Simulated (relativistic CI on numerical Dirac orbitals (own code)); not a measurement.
## What each ingredient does to the levels of Rn XIX

Base calculation: Dirac-Coulomb-Breit CI, orbitals from a KLI potential per configuration, QED by a radiative potential, unscaled Slater integrals.

CI space (outside the closed core [Kr] 4d10): 4f14 5s2 5p6, 4f14 5s2 5p5 5d, 4f14 5s 5p6 5d, 4f14 5s2 5p5 5f, 4f14 5s 5p6 5f, 4f14 5s2 5p5 5g, 4f14 5s2 5p5 6s, 4f14 5s 5p6 5g, 4f14 5s2 5p5 6p, 4f13 5s2 5p6 5d, 4f14 5p6 5d2, 4f14 5p5 5d3, 4f14 5p5 5d2 5f, 4f14 5p5 5d2 5g, 4f14 5p5 5d2 6s. Double excitations out of closed p, d and f shells are left out; levels of such configurations are missing from the list, as are those of other unlisted configurations, and high levels can miss mixing partners. These lack a partner that the ground configuration has and come out too high: 4f14 5s2 5p5 6p, 4f13 5s2 5p6 5d.

Variants: (1) P86 correlation estimate; (2) QED terms removed; (3) only the first 3 configurations. Shifts of the energy above 4f14 5s2 5p6 1S_0, in cm⁻¹, for the lowest level and the first level of each name with at least 55 % of one term (blank where a level changes its place among those of its configuration and J or its character, or is not in the variant):

| Level | Base | Δ(1) | Δ(2) | Δ(3) |
| --- | --- | --- | --- | --- |
| 4f14 5s2 5p6 1S_0 | 0 | 0 | 0 | 0 |
| 4f14 5s2 5p5 5d 3P°_0 | 622734 | +1705 | +659 | -225 |
| 4f14 5s2 5p5 5d 3P°_1 | 639694 | +1705 | +646 | -225 |
| 4f14 5s2 5p5 5d 3F°_3 | 654528 | +1710 | +660 | +1185 |
| 4f14 5s2 5p5 5d 3F°_4 | 691307 | +1712 | +535 | +1956 |
| 4f14 5s2 5p5 5d 3D°_3 | 725586 | +1705 | +533 | -97 |
| 4f14 5s2 5p5 5d 3F°_2 | 962050 | +1714 | +491 | +1836 |
| 4f14 5s2 5p5 5d 1P°_1 | 1056033 | +1708 | +490 | +677 |
| 4f14 5s2 5p5 6s 3P°_2 | 1377330 | +9468 | -1166 |  |
| 4f14 5s2 5p5 6s 1P°_1 | 1385897 | +9467 | -1166 |  |
| 4f14 5s 5p6 5d 3D_1 | 1405244 | +3132 | +3015 | +44998 |
| 4f14 5s 5p6 5d 3D_2 | 1424158 | +3067 | +3092 | +37340 |
| 4f14 5s 5p6 5d 3D_3 | 1464129 | +3231 | +2757 | +39661 |
| 4f14 5s2 5p5 5f 3G_4 | 1510201 | +4872 | +567 |  |

At this charge energies of transitions that change n are usually good to better than 1 %, and those within a shell (Δn = 0) to a few per cent.

Ionisation energy from the two ground configurations alone: base 474.269 eV; P86 correlation estimate 476.028 eV. The NIST ASD value (theoretical) is 488 eV. The gap of more than 2 % comes from missing correlation, or from a tabulated value that is itself an estimate.

LS names give the leading component of a level, which can be under half, so a name can repeat, a term be missing and a line seem to break the LS rules.

Time and hardware: 4 timed runs behind this took 0.39 to 3.3 s of wall time each, on one thread of AMD EPYC 7R43 (Zen 3). The hosts were shared with other jobs.
